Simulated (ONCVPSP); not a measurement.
# astatine: excitation energies, all-electron against ONCV

* Element: astatine
* Generator: ONCVPSP 4.0.1
* Type: optimised norm-conserving Vanderbilt (ONCV)
* Functional: PBE
* Relativity: scalar-relativistic
* Frozen core: [Kr] 4d10 4f14
* Valence charge: 25
* Reference configuration: 5s2 5p6 5d10 6s2 6p4 (charge +1)
* Partial waves: 5s+6s: rc 1.30 bohr, ncon 4, nbas 7, qcut 9.2 1/bohr, 2 projectors; 5p+6p: rc 1.15 bohr, ncon 3, nbas 6, qcut 11.7 1/bohr, 2 projectors; 5d: rc 1.70 bohr, ncon 4, nbas 8, qcut 8.1 1/bohr, 2 projectors, debl 1.3 Ha
* Local potential: polynomial inside 0.80 bohr (lpopt 1, dvloc0 6 Ha)
* Core correction: polynomial model core, fcfact 0.35

In the d channel the program set the typed energies aside and used -1.785, 0.250 Ha.

Energies are relative to the spin-unpolarised reference configuration 5s2 5p6 5d10 6s2 6p4; without spin polarisation the order of configurations can differ from experiment.

```json
{"valence configuration": "5s2 5p6 5d10 6s2 6p5", "charge": "0", "ΔE all-electron (eV)": "-10.485", "error AE − PS (meV)": "+4.4"}
{"valence configuration": "5s2 5p6 5d10 6s2 6p3", "charge": "+2", "ΔE all-electron (eV)": "18.703", "error AE − PS (meV)": "-8.5"}
{"valence configuration": "5s2 5p6 5d10 6s2 6p2", "charge": "+3", "ΔE all-electron (eV)": "46.330", "error AE − PS (meV)": "-22"}
{"valence configuration": "5s2 5p6 5d10 6s2 6p1", "charge": "+4", "ΔE all-electron (eV)": "83.446", "error AE − PS (meV)": "-41"}
```

Levels in the configuration 5s2 5p6 5d10 6s2 6p2:

| level | all-electron (eV) | pseudo (eV) |
| --- | --- | --- |
| 5s | -216.785 | -216.811 |
| 5p | -147.040 | -147.048 |
| 5d | -69.614 | -69.612 |
| 6s | -47.285 | -47.286 |
| 6p | -32.303 | -32.302 |

Time and hardware: the ONCVPSP run behind this took 5.3 s of wall time on one thread (processor not recorded).
